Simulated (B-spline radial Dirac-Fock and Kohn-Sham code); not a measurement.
K emission of Ac

System: the free actinium atom, [Rn] 6d2 7s1 (not the ground configuration).

Input file task.json (cfg lists n, l and occupation; rrms is the nuclear radius in fm):

```json
{"items": [{
  "Z": 89,
  "q": 0,
  "cfg": [[1, 0, 2], [2, 0, 2], [2, 1, 6], [3, 0, 2], [3, 1, 6], [3, 2, 10], [4, 0, 2], [4, 1, 6], [4, 2, 10], [4, 3, 14], [5, 0, 2], [5, 1, 6], [5, 2, 10], [6, 0, 2], [6, 1, 6], [6, 2, 2], [7, 0, 1]],
  "A": 227,
  "rrms": 5.6697,
  "do": ["binding", "quiet", "decay"],
  "holes": ["K", "L1", "L2", "L3", "M1", "M2", "M3", "M4", "M5", "N1", "N2", "N3", "N4", "N5", "N6", "N7"]
}]}
```

Command: `python xray_run.py task.json out`

Method: independent-particle rates on relativistic LDA orbitals of the hole state (multipoles up to L = 3, Coulomb Auger matrix elements, transition energies from Dirac-Fock). Computed with a radial finite-basis atomic code.

| line | multipole | energy (eV) | width (meV) | share (%) |
| --- | --- | --- | --- | --- |
| K-L1 | M1 | 86899.5 | 71.2 | 0.0896 |
| Kα2 | E1 | 87669.7 | 23600 | 29.7 |
| Kα1 | E1 | 90881.5 | 38400 | 48.4 |
| K-M1 | M1 | 101742.4 | 22.7 | 0.0286 |
| Kβ3 | E1 | 102089.0 | 4330 | 5.44 |
| Kβ1 | E1 | 102829.2 | 8510 | 10.7 |
| Kβ5'' | E2 | 103380.1 | 143 | 0.180 |
| Kβ5' | E2 | 103530.6 | 167 | 0.210 |
| Kβ2'' | E1 | 105630.6 | 1070 | 1.34 |
| Kβ2' | E1 | 105821.8 | 2160 | 2.72 |
| K-N4 | E2 | 106070.9 | 40.9 | 0.0515 |
| K-N5 | E2 | 106106.3 | 47.7 | 0.0600 |
| K-O2 | E1 | 106533.4 | 245 | 0.309 |
| K-O3 | E1 | 106575.9 | 493 | 0.620 |
| K-P2 | E1 | 106729.5 | 43.0 | 0.0541 |
| K-P3 | E1 | 106736.4 | 81.4 | 0.102 |

The listed lines hold 100.0 % of the radiative rate. The radiative width is 79.5 eV in the length form and 81.3 eV in the velocity form; the two differ because the transition energies are not eigenvalue differences of the potential that gave the orbitals. Kα2/Kα1 is 0.614 and Kβ/Kα is 0.280.
